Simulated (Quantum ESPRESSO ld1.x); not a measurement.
The run below uses ld1.x (Quantum ESPRESSO 7.5).

```
 &input
    atom='Am',
    iswitch=1,
    rel=1,
    lsd=1,
    dft='SLA-VWN',
    config='[Kr] 4d5',
    verbosity='high',
    prefix='ld1',
    max_out_wfc=37,
    file_charge='ld1.rho',
 /
```

Command: `OMP_NUM_THREADS=1 ld1.x < ld1.in > ld1.out`

Output (excerpt):

```
     Program LD1 v.7.5 starts

     --------------------------- All-electron run ----------------------------

     scalar relativistic calculation

     atomic number is 95.00
     dft =SLA-VWN   lsd =1 sic =0 latt =0  beta=0.20 tr2=1.0E-14
     Exchange-correlation= SLA-VWN
                           (   1   2   0   0   0   0   0)
     mesh =2145 r(mesh) =  99.29777 a.u. xmin = -8.00 dx = 0.00800
     1 Ry =  13.60569312 eV, c = 137.03599908

     n l     nl                  e(Ry)          e(Ha)          e(eV)
     1 0     1S 1( 1.00)   -9440.599295678   -4720.299647839-128445.8969141
     2 0     2S 1( 1.00)   -1958.422797158    -979.211398579 -26645.6995832
     2 1     2P 1( 3.00)   -1644.888979128    -822.444489564 -22379.8546714
     3 0     3S 1( 1.00)    -650.869579852    -325.434789926  -8855.5317666
     3 1     3P 1( 3.00)    -563.953391776    -281.976695888  -7672.9767842
     4 0     4S 1( 1.00)    -298.607487356    -149.303743678  -4062.7618372
     4 1     4P 1( 3.00)    -267.040511995    -133.520255998  -3633.2712576
     3 2     3D 1( 5.00)    -494.524420671    -247.262210335  -6728.3475095
     4 2     4D 1( 5.00)    -239.537327953    -119.768663977  -3259.0713756
     1 0     1S 2( 1.00)   -9440.572598264   -4720.286299132-128445.5336773
     2 0     2S 2( 1.00)   -1957.861254674    -978.930627337 -26638.0594085
     2 1     2P 2( 3.00)   -1644.388537701    -822.194268850 -22373.0458189
     3 0     3S 2( 1.00)    -650.481773015    -325.240886507  -8850.2553857
     3 1     3P 2( 3.00)    -563.534514661    -281.767257331  -7667.2776707
     4 0     4S 2( 1.00)    -297.313327491    -148.656663745  -4045.1538952
     4 1     4P 2( 3.00)    -265.770742360    -132.885371180  -3615.9951616
     3 2     3D 2( 5.00)    -493.995798868    -246.997899434  -6721.1552434
     4 2     4D 2( 0.00)    -238.259030441    -119.129515221  -3241.6792520

     final scf error:  6.7E-15 reached in  27 iterations

     Etot =  -56390.115542 Ry,  -28195.057771 Ha, -767226.607236 eV
     Total magnetization:    5.00 Bohr mag.

     Ekin =   68191.155388 Ry,   34095.577694 Ha,  927787.933916 eV
     Encl = -134795.699328 Ry,  -67397.849664 Ha,-1833988.919362 eV
     Eh   =   10948.211744 Ry,    5474.105872 Ha,  148958.009228 eV
     Exc  =    -733.783346 Ry,    -366.891673 Ha,   -9983.631018 eV
```

Run on one thread of a shared host, so times are rough (Intel(R) Xeon(R) Processor @ 2.60GHz): 0.86 s of CPU time, 0.89 s wall, 27 iterations on 2145 mesh points.
